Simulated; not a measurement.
The dubnium anion Db- inside a hard spherical wall (all orbitals vanish at R), configuration held at [Rn] 5f14 6d4 7s2 and not refilled when levels cross. Method: scalar-relativistic Kohn-Sham, r2SCAN, spin-polarised, spherical densities, finite nucleus; open shells are filled with parallel spins first (spin-orbit coupling, left out, can overturn this in heavy ions); meta-GGA in the generalised Kohn-Sham scheme; Fermi nuclear charge, rms radius 5.96 fm (estimated from 0.836 A^(1/3) + 0.57 fm); computed with a radial shooting solver on a logarithmic mesh with Libxc functionals. Eigenvalues in eV for spin up, with the zero of energy where the potential of the charges vanishes at infinity; a dash marks a level that is unbound or too diffuse for the functional's potential to be trusted. A positive occupied level is held by the wall or, in an anion where self-interaction has pushed it up, behind a barrier. The pressure on the wall is -dE/dV.

| R (bohr) | E (hartree) | kinetic (hartree) | e(6p) | e(5f) | e(7s) | e(6d) | e(7p, empty) | e(7d, empty) | pressure (GPa) |
|---|---|---|---|---|---|---|---|---|---|
| 12 | -39453.1815 | 49661.771 | -31.720 | -17.089 | -1.680 | 2.268 | 2.985 | 5.352 | 0.0208 |
| 10 | -39453.1766 | 49661.792 | -31.368 | -16.729 | -1.435 | 2.565 | 3.485 | 7.132 | 0.103 |
| 8 | -39453.1562 | 49661.893 | -30.484 | -15.820 | -0.813 | 3.311 | 4.637 | 10.555 | 0.746 |
| 7 | -39453.1238 | 49662.049 | -29.528 | -14.828 | -0.106 | 4.124 | 5.895 | 13.700 | 2.34 |
| 6 | -39453.0426 | 49662.412 | -27.834 | -13.044 | 1.285 | 5.610 | 8.315 | 19.024 | 8.25 |
| 3 | -39449.1510 | 49677.637 | -7.214 | 10.347 | 37.992 | 30.959 | 65.225 | 104.87 | 1620 |
| 2 | -39426.5861 | 49763.692 | 46.227 | 62.223 | 175.15 | 105.86 | 241.27 | 318.56 | 35600 |
| 1.5 | -39355.7786 | 50010.568 | 177.13 | 154.79 | 478.46 | 277.17 | 595.88 | 713.38 | 295000 |

Run times: 8 timed runs behind this took 0.42 to 0.54 s of wall time each (median 0.48 s), on one thread (processor not recorded).
